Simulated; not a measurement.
Values are calculated unless marked as measured or tabulated.
Pb+, configuration [Hg] 6p1 (the NIST ground configuration). Code: a radial shooting solver on a logarithmic mesh with Libxc functionals. Model: scalar-relativistic Kohn-Sham, PBEsol, spin-unpolarised, spherical densities, point nucleus.

Normalised radial functions P(r) = r R(r), r in bohr:

r,4f,6s
0.0009755,0.0000,0.0332
0.001322,0.0000,0.0409
0.001792,0.0000,0.0498
0.002448,0.0000,0.0598
0.003317,0.0000,0.0695
0.004532,0.0000,0.0781
0.006142,0.0000,0.0824
0.008391,0.0001,0.0787
0.01137,0.0003,0.0626
0.01541,0.0008,0.0298
0.02106,0.0026,-0.0216
0.02854,0.0073,-0.0800
0.03899,0.0205,-0.1228
0.05284,0.0529,-0.1109
0.07161,0.1269,-0.0213
0.09783,0.2832,0.1166
0.1326,0.5499,0.1788
0.1811,0.9362,0.0513
0.2455,1.3214,-0.1821
0.3327,1.5278,-0.2360
0.4545,1.4059,0.0494
0.616,1.0135,0.3618
0.8415,0.5452,0.2718
1.14,0.2149,-0.2118
1.558,0.0552,-0.6730
2.112,0.0091,-0.7647
2.862,0.0008,-0.5426
3.91,0.0000,-0.2423
5.299,0.0000,-0.0668
7.239,0.0000,-0.0092
9.81,0.0000,-0.0006

4f: eigenvalue -140.67 eV, 0 radial nodes, <r> = 0.454 bohr, 90 % of the charge inside 0.721 bohr. 6s: eigenvalue -19.310 eV, 5 radial nodes at r = 0.0187, 0.0753, 0.194, 0.437, 1.01 bohr, <r> = 2.24 bohr, 90 % of the charge inside 3.26 bohr.

Run time: the calculation behind this took 0.16 s of wall time on one thread of Arm Neoverse V2. The host was shared with other jobs, which can slow a run.
